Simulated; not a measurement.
The numbers below are computed, except where a source is named.
Initial-state core-level shifts of the californium ion Cf2+ when its valence configuration changes from [Rn] 5f10. Code: a radial shooting solver on a logarithmic mesh with Libxc functionals. Model: scalar-relativistic Kohn-Sham, PBE, spin-polarised, spherical densities, point nucleus; open shells are filled with parallel spins first (spin-orbit coupling, left out, can overturn this in heavy ions). Shifts are changes of the shell-averaged eigenvalues in eV (positive: less bound).

| valence | 2s | 5s | 6s | 6p |
|---|---|---|---|---|
| 5f9 6d1 | -5.209 | -5.416 | -3.548 | -2.703 |
| 5f8 7s2 | -14.572 | -14.856 | -10.895 | -8.830 |
| 5f8 6d1 7p1 | -14.132 | -14.473 | -10.437 | -8.477 |
| 5f9 7p1 | -8.457 | -8.626 | -6.870 | -5.820 |
| 5f9.5 7p0.5 | -4.135 | -4.225 | -3.411 | -2.906 |
| 5f7 6d3 | -16.542 | -17.068 | -10.447 | -7.777 |
| 5f9.5 6d0.5 | -2.561 | -2.667 | -1.780 | -1.365 |
| 5f9 7s1 | -6.875 | -7.047 | -5.266 | -4.277 |
| 5f7 7s1 7p2 | -25.688 | -25.994 | -19.311 | -15.931 |

Cost: 10 timed runs behind this took 0.31 to 0.55 s of wall time each (median 0.34 s), on one thread (processor not recorded).
